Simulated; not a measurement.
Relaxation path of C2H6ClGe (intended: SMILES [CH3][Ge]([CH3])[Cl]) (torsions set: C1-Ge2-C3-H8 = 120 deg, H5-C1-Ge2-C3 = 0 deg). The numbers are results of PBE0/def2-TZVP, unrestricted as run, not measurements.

SMILES: [Ge]([Cl])([CH3])[CH3]
```xyz
10

C     -0.8553    -0.7094    -1.2701
Ge     0.6611     0.5352    -0.6151
C      0.3352     0.9023     1.3906
Cl     2.3585    -0.8158    -0.5554
H     -1.5467    -0.9523    -0.4709
H     -0.3986    -1.6217    -1.6381
H     -1.3887    -0.2089    -2.0706
H      1.1949     0.5477     1.9505
H      0.1950     1.9606     1.5866
H     -0.5556     0.3623     1.6922
```
Charge 0, spin multiplicity 2.

Energy above the end point at the optimiser's evaluations (trial steps that it rejected included):

(evaluation, kcal/mol): (1, 5.90); (2, 2.98); (4, 1.38); (5, 1.01); (7, 0.60); (8, 0.14); (10, 0.02); (11, 0.01); (13, 0.00); (14, 0.00); (16, 0.00); (17, 0.00)

Distances along the way (Å):

```json
[
 {"evaluation": "1", "C1–Ge2": "2.07", "Ge2–C3": "2.06", "Ge2–Cl4": "2.17"},
 {"evaluation": "4", "C1–Ge2": "1.97", "Ge2–C3": "1.97", "Ge2–Cl4": "2.19"},
 {"evaluation": "7", "C1–Ge2": "1.97", "Ge2–C3": "1.96", "Ge2–Cl4": "2.17"},
 {"evaluation": "10", "C1–Ge2": "1.96", "Ge2–C3": "1.96", "Ge2–Cl4": "2.18"},
 {"evaluation": "13", "C1–Ge2": "1.96", "Ge2–C3": "1.96", "Ge2–Cl4": "2.18"},
 {"evaluation": "17", "C1–Ge2": "1.96", "Ge2–C3": "1.96", "Ge2–Cl4": "2.18"}
]
```

Outcome: the intended bonds are there; minimum (Cs). <S²> = 0.75.
